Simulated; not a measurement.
Correlation energies from several functionals, in hartree. Species: Cu [Ar] 3d10 4s1; Pt71+ [He] 2s2 2p3; Ra [Rn] 7s2; Mg2+ [Ne]; As4+ [Ar] 3d10 4s1. Method: non-relativistic Kohn-Sham, exchange-only LDA, spin-polarised, spherical densities, point nucleus; computed with a radial shooting solver on a logarithmic mesh with Libxc functionals. Every spin shell is full or empty, so the densities are truly spherical. Functionals are evaluated on that one density, not self-consistently.

functional       Cu     Pt71+       Ra      Mg2+     As4+
PW92        -2.5403  -0.92983  -9.1798  -0.81651  -2.7553
VWN5        -2.5524  -0.93187  -9.2158  -0.82069  -2.7686
PZ          -2.5354  -0.91376  -9.1910  -0.81353  -2.7512
Wigner      -1.5117  -0.30164  -4.7322  -0.52787  -1.5404
PBEsol      -1.5359  -0.28691  -6.0682  -0.43927  -1.6520
LYP         -1.3673  -0.29588  -4.7547  -0.41129  -1.4511
AM05        -2.3370  -0.83435  -8.6592  -0.73595  -2.5453
OP (B88)    -1.3161  -0.30073  -4.6590  -0.41169  -1.4088
TPSS        -1.3405  -0.23634  -5.4216  -0.37620  -1.4456
SCAN        -1.3630  -0.24250  -5.4675  -0.36443  -1.4467
Tao-Mo      -1.2743  -0.20443  -5.3044  -0.33668  -1.3807

Run times: 5 timed runs behind this took 0.11 to 0.42 s of wall time each (median 0.23 s), on one thread (processor not recorded).
